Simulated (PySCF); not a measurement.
AuCl (SMILES [Cl][Au]), singlet, at a GFN2-xTB geometry (such geometries of metal compounds can be far from the true shape) (core potentials on Au).

PySCF was given this input:
```python
from pyscf import gto, scf, dft

mol = gto.Mole()
mol.atom = '''
    Au   -0.00000000   -0.00000000   -0.39608010
    Cl    0.00000000    0.00000000    1.84060754
'''
mol.basis = 'def2-tzvp'
mol.ecp = {'Au': 'def2-tzvp'}
mol.verbose = 4
mol.build()

mf = dft.RKS(mol)
mf.xc = 'b3lyp'
mf.kernel()
```

### Question
What does this run give for the Mulliken (on the basis functions themselves) charges in atom order, HOMO-LUMO gap, total energy, dipole moment?

### Answer

Mulliken (on the basis functions themselves) charges in atom order: Au1 0.35, Cl2 -0.35
HOMO-LUMO gap: 3.63 eV
total energy: -596.025057 Ha
dipole moment: 3.68 D
